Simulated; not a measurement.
Values are calculated unless marked as measured or tabulated.
All-electron atom: Ti III in [Ne] 3s1.75 3p6 3d2 4f0.25 (fractional occupations, a model configuration).

Level of theory: Dirac Kohn-Sham, PBE, spin-unpolarised, spherical densities, point nucleus; open shells are shared between the two j in proportion to 2j + 1 (a radial shooting solver on a logarithmic mesh with Libxc functionals).

Energy parts (hartree):
part                       energy
total                  -852.11028
kinetic                 860.44119
electron-nucleus      -2013.17013
Hartree                 342.07231
exchange-correlation    -41.45365

Orbitals (lengths in bohr, moments of r in powers of bohr; <r^-3> diverges for s and p1/2):
orbital	occ.	eigenvalue (hartree)	<1/r>	<r^-3>	<r>
1s1/2	2	-179.6541	21.80	-	0.06958
2s1/2	2	-20.45722	4.560	-	0.3247
2p1/2	2	-17.19546	4.493	-	0.2880
2p3/2	4	-16.98314	4.436	260.2	0.2907
3s1/2	1.75	-3.00609	1.404	-	1.002
3p1/2	2	-2.14489	1.282	-	1.070
3p3/2	4	-2.12031	1.270	30.32	1.077
3d3/2	0.8	-0.82646	0.9543	2.301	1.372
3d5/2	1.2	-0.82443	0.9520	2.276	1.375
4s1/2	0	-0.67231	0.4604	-	2.865
4p1/2	0	-0.50272	0.3897	-	3.369
4p3/2	0	-0.50005	0.3874	3.311	3.386
4f5/2	0.107143	-0.18372	0.1628	0.007078	6.953
4f7/2	0.142857	-0.18372	0.1628	0.007077	6.954

The highest occupied level is 4f7/2 at -4.999 eV. The configuration is held as typed, so some empty levels lie below it. Summed over all electrons, <r^2> = 29.28 bohr^2, which gives a Langevin (diamagnetic) susceptibility term of -23.2 x 10^-6 cm^3/mol. The density falls to 0.001 e/bohr^3 at r = 3.11 bohr.

Run on one thread of a shared host, so times are rough (Arm Neoverse N1): 0.16 s of CPU time, 0.16 s wall, 15 iterations on 2486 mesh points.
